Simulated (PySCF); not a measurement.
# Dipole moment and polarisability of Pd(AsH3)3(CO)

Pd(AsH3)3(CO), CH9As3OPd (singlet state).
Geometry (PBE0-D3(BJ)/def2-SVP, Å), atoms numbered from 1 in this order:
```
atom  x, y, z in Å
Pd1   -0.407   -0.587   -0.220
As2   -0.212   -0.303    2.247
H3     0.578   -1.276    3.108
H4    -1.444   -0.341    3.137
H5     0.369    0.931    2.927
As6    1.963   -0.568   -0.978
H7     2.916   -1.708   -0.653
H8     2.970    0.514   -0.609
H9     2.320   -0.540   -2.456
As10  -1.185    1.667   -0.928
H11   -2.596    2.144   -0.622
H12   -1.248    2.069   -2.394
H13   -0.538    2.975   -0.491
C14   -1.452   -2.081   -0.826
O15   -2.067   -2.971   -1.199
```

Level: CAM-B3LYP/def2-SVPD (PySCF), static field, nuclei fixed, core orbitals frozen in the response. The polarisability tensor in these axes (au):

```
x   157.42  -0.57  -0.74
y    -0.57 157.83   0.05
z    -0.74   0.05 158.37
```

Task: Diagonalise the tensor; give its mean and Δα, where Δα² is half the sum of the squared differences of the eigenvalues.

Result: Principal values 156.78, 157.95 and 158.89 au; mean 157.87 au = 23.39 Å³ = 26.03 × 10⁻⁴⁰ C²·m²/J; Δα = 1.82 au (1 % of the mean).

Task: What is the dipole moment, and where does it point?

Result: (1.60, 2.28, 0.91) D, 2.93 D in size, pointing from the negative to the positive side. Measured along this direction, the outermost atoms are O15 at the negative end and H13, H5 and H8 at the positive end.

Task: In a dilute gas of rigid molecules at 250 K, how does the orientational term μ²/3kT compare with the electronic polarisability?

Result: In Gaussian units μ²/3kT = 83.06 Å³ against 23.39 Å³, a ratio of 3.55; the Debye molar polarisation (4π/3)N_A(α + μ²/3kT) is 268.5 cm³/mol, leaving out the vibrational part.

Task: Refractivity n − 1 of an ideal gas of it at 400 K and 1 atm, from the electronic α?

Result: N = p/kT = 1.8347 × 10¹⁹ cm⁻³, so n − 1 = 2π × N × 23.39 × 10⁻²⁴ cm³ = 2697 × 10⁻⁶ at long wavelengths.

Task: Estimate the molar refractivity from the static electronic polarisability.

Result: Lorentz–Lorenz: R = (4π/3)N_A α = 2.5225 cm³/(mol·Å³) × 23.39 Å³ = 59.0 cm³/mol, in the limit of long wavelengths.

Task: Find the Langevin capture rate constant for H3+ (3.023 u) meeting this molecule (367.734 u), k = 2.342 × 10⁻⁹ cm³/s × √(α in Å³ / reduced mass in u).

Result: The reduced mass is 3.00 u, so k = 6.54 × 10⁻⁹ cm³/s. The formula leaves out the permanent dipole, which adds to the capture rate.

Geometry: PBE0-D3(BJ)/def2-SVP; no solvent, vibrations or thermal averaging. Atoms past krypton carry effective core potentials; spin–orbit coupling is left out. The calculation is non-relativistic apart from the core potentials, for arsenic too.

The TDDFT CAM-B3LYP/def2-SVPD run behind this (15 atoms in its input) took 10 min (wall time) on one thread of Arm Neoverse V1, with a peak memory of 1.7 GiB. The host was shared with other jobs.
